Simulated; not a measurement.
Molecule: sum formula BN2H4Br, net charge 0, singlet state. SMILES: NB(N)Br

Atoms: N1, B2, N3, Br4, H5, H6, H7, H8. Bonds: N1-B2, N1-H5, N1-H6, B2-N3, B2-Br4, N3-H7, N3-H8.

Optimised bond lengths (Å) and angles (degrees) at several levels: HF/def2-TZVP with the program; r2SCAN/def2-TZVP with the program; MP2/def2-TZVP with the program.

```tsv
coordinate	HF/def2-TZVP	r2SCAN/def2-TZVP	MP2/def2-TZVP
N1-B2	1.398	1.404	1.406
N1-H5	0.990	1.004	1.005
N1-H6	0.992	1.006	1.006
B2-N3	1.398	1.404	1.406
B2-Br4	1.976	1.961	1.952
B2-N1-H5	122.5	122.2	122.1
B2-N1-H6	123.0	123.4	123.3
```
